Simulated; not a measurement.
Values are calculated unless marked as measured or tabulated.
O2+, 6 electrons, occupied as 1s1 2s2 2p2 3s1 (not the ground configuration).

Code: a radial shooting solver on a logarithmic mesh with Libxc functionals. Model: non-relativistic Kohn-Sham, r2SCAN, spin-polarised, spherical densities, point nucleus; open shells are filled with parallel spins first; meta-GGA in the generalised Kohn-Sham scheme.

Energy parts (eV):
| part | energy |
|---|---|
| total | -1422.024 |
| kinetic | 1418.927 |
| electron-nucleus | -3200.521 |
| Hartree | 514.245 |
| exchange-correlation | -154.676 |

Orbitals (lengths in bohr, moments of r in powers of bohr):
| orbital | occ. | eigenvalue (eV) | <1/r> | <r^4> |
|---|---|---|---|---|
| 1s up | 1 | -660.2103 | 7.916 | 0.006152 |
| 1s down | 0 | -561.5887 | 8.004 | 0.007094 |
| 2s up | 1 | -80.1321 | 1.617 | 1.677 |
| 2s down | 1 | -71.1650 | 1.532 | 2.077 |
| 2p up | 2 | -65.9163 | 1.570 | 1.470 |
| 2p down | 0 | -49.9128 | 1.291 | 2.714 |
| 3s up | 1 | -19.7942 | 0.4950 | 108.7 |

The highest occupied level is 3s up at -19.794 eV. The configuration is held as typed, so some empty levels lie below it. The spin density at the nucleus is 163.3 e/bohr^3 (1s 160.2, 2s 1.3, 3s 1.7), a Fermi contact field of 8.56e+03 T. Spin moment in Bohr magnetons: 4. Virial ratio -V/T = 2.00218. Summed over all electrons, <r^2> = 12.33 bohr^2, which gives a Langevin (diamagnetic) susceptibility term of -9.76 x 10^-6 cm^3/mol. The electron density at the nucleus is 186.8 e/bohr^3. The density falls to 0.001 e/bohr^3 at r = 3.82 bohr.

Time and hardware: the run behind this took 0.11 s (wall time) on one thread of Arm Neoverse N1. The host was shared with other jobs, which can slow a run.
